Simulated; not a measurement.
Consider the ligand exchange at the Si–N bond: `O/[C]([GaH2])=N/[SiH3]` + `[SiH3][GaH][SH]` → `[SiH3][S][GaH][SiH3]` + `N=[C](O)[GaH2]`.

Gas-phase electronic energies from the program, PBE0-D4/def2-TZVP geometries. CCSD(T)/CBS is the MP2 limit (def2-TZVPP, def2-QZVPP) plus CCSD(T) − MP2 in def2-TZVPP, frozen cores. Functionals use def2-TZVPP. For Ga outer-core shells are correlated without core-valence functions, which leaves a few kJ/mol of doubt a bond. Scalar relativity is left out up to krypton. Each species was taken in one conformer, which may not be the lowest.

```csv
level,ΔE (kcal/mol),difference from CCSD(T)/CBS
PBE-D4,0.5,0.0
r2SCAN-D4,1.7,1.2
PBE0-D4,0.4,-0.1
ωB97X-V,0.5,0.0
PBE,0.1,-0.4
r2SCAN,1.6,1.1
MP2/def2-TZVPP,0.9,0.4
CCSD/def2-TZVPP,0.9,0.4
CCSD(T)/def2-TZVPP,1.2,0.7
SCS-MP2/def2-QZVPP,0.1,-0.4
CCSD(T)/CBS,0.5,0
```

Largest T1 diagnostic among the species: 0.015.

In def2-TZVPP, CCSD(T) changes the Hartree–Fock value by +2.0 kcal/mol (the triples alone add +0.3 kcal/mol) and MP2 changes it by +1.7 kcal/mol.

CCSD(T)/CBS has its own doubt, a few kJ/mol and more with outer-core shells, so smaller differences from it don't rank the levels.

Wall times of runs on species here (8 to 11 atoms): PBE-D4/def2-TZVPP single point (4 runs), 2.5 to 3.2 s each; PBE0-D4/def2-TZVP vibrational analysis (3 runs), 2.3 to 2.5 min each. They ran on 2 to 4 threads of various Arm Neoverse and Intel Xeon processors. The hosts were shared with other jobs. The program was a development build.
